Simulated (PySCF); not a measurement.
Compound: C2H6GeS2.
InChI=1S/C2H6GeS2/c1-2(4)3-5/h5H,3H2,1H3

Torsions of this conformer, `[CH3:1][C:2](=[S:3])[GeH2:4][SH:5]`: C1–C2–Ge4–S5 65°, H–S5–Ge4–C2 63°.

The closed-shell ground state was solved at several levels (PySCF, density fitting, gas phase). The structure is a single PBE0-D3(BJ)/def2-SVP conformer in the gas phase; no vibrational or solvent corrections. The calculation is non-relativistic and has no spin–orbit coupling, an omission that weighs most on germanium.

```json
{"level": "PBE0/STO-3G", "basis functions": "52", "total energy (Eh)": "-2918.9327", "HOMO (eV)": "-2.60", "LUMO (eV)": "1.42", "gap (eV)": "4.02", "dipole (D)": "0.39"}
{"level": "PBE0/6-31G", "basis functions": "83", "total energy (Eh)": "-2952.1010", "HOMO (eV)": "-6.47", "LUMO (eV)": "-2.58", "gap (eV)": "3.89", "dipole (D)": "1.32"}
{"level": "PBE/pcSseg-1", "basis functions": "153", "total energy (Eh)": "-2952.1948", "HOMO (eV)": "-5.26", "LUMO (eV)": "-3.46", "gap (eV)": "1.80", "dipole (D)": "1.04"}
{"level": "PBE0/cc-pVDZ", "basis functions": "121", "total energy (Eh)": "-2952.5477", "HOMO (eV)": "-6.29", "LUMO (eV)": "-2.42", "gap (eV)": "3.87", "dipole (D)": "1.12"}
{"level": "B97-2/pcSseg-1", "basis functions": "153", "total energy (Eh)": "-2953.5163", "HOMO (eV)": "-6.23", "LUMO (eV)": "-2.66", "gap (eV)": "3.57", "dipole (D)": "1.09"}
{"level": "OPBE/pcSseg-1", "basis functions": "153", "total energy (Eh)": "-2953.4582", "HOMO (eV)": "-5.27", "LUMO (eV)": "-3.44", "gap (eV)": "1.83", "dipole (D)": "1.08"}
{"level": "mPW1PW91/pcSseg-1", "basis functions": "153", "total energy (Eh)": "-2953.1362", "HOMO (eV)": "-6.49", "LUMO (eV)": "-2.63", "gap (eV)": "3.86", "dipole (D)": "1.09"}
{"level": "KT2/pcSseg-1", "basis functions": "153", "total energy (Eh)": "-2969.1420", "HOMO (eV)": "-5.34", "LUMO (eV)": "-3.45", "gap (eV)": "1.89", "dipole (D)": "1.04"}
{"level": "PBE0/pcSseg-1", "basis functions": "153", "total energy (Eh)": "-2952.3067", "HOMO (eV)": "-6.46", "LUMO (eV)": "-2.61", "gap (eV)": "3.85", "dipole (D)": "1.08"}
{"level": "PBE0/6-31G*", "basis functions": "108", "total energy (Eh)": "-2952.2409", "HOMO (eV)": "-6.34", "LUMO (eV)": "-2.47", "gap (eV)": "3.87", "dipole (D)": "1.23"}
```

Question: Estimate the row for LC-wPBE/pcSseg-1, a basis of 153 functions; the other rows only guide the guess.

Answer: Total energy -2952.3940 Eh, HOMO -9.14 eV, LUMO -0.42 eV, gap 8.72 eV, dipole 1.08 D.

Question: Over all these levels, which gives the widest orbital gap and which the narrowest?

Answer: LC-wPBE/pcSseg-1 (range-separated hybrid) has the widest, 8.72 eV, and PBE/pcSseg-1 (GGA) the narrowest, 1.80 eV. The two share the basis. From the narrowest to the widest the HOMO moves by -3.88 eV and the LUMO by +3.04 eV.

Question: How much does the basis alone move the frontier levels among the 5 PBE0 rows?

Answer: The HOMO by 3.87 eV and the LUMO by 4.03 eV. By rising basis size (HOMO, LUMO in eV): STO-3G -2.60, 1.42; 6-31G -6.47, -2.58; 6-31G* -6.34, -2.47; cc-pVDZ -6.29, -2.42; pcSseg-1 -6.46, -2.61.

Question: In the pcSseg-1 basis, how does the gap go with the fixed share of exact exchange?

Answer: PBE (0 %) 1.80 eV; OPBE (0 %) 1.83 eV; KT2 (0 %) 1.89 eV; B97-2 (21 %) 3.57 eV; PBE0 (25 %) 3.85 eV; mPW1PW91 (25 %) 3.86 eV. Each rise in the share widens the gap here.

Question: How far do the dipole and the HOMO energy spread over the levels?

Answer: The dipole runs from 0.39 to 1.32 D (mean 1.05 D) and the HOMO from -9.14 to -2.60 eV.

Cost: 11 timed runs behind this (inputs of 11 atoms) took 4.6 to 30 s of wall time each (median 14 s), on one thread (processor not recorded). For example: PBE0/STO-3G NMR shielding, 4.6 s; PBE0/6-31G* NMR shielding, 11 s; B97-2/pcSseg-1 NMR shielding, 14 s; mPW1PW91/pcSseg-1 NMR shielding, 14 s; KT2/pcSseg-1 NMR shielding, 21 s; LC-wPBE/pcSseg-1 NMR shielding, 30 s. The times give a sense of scale, and aren't a controlled comparison.
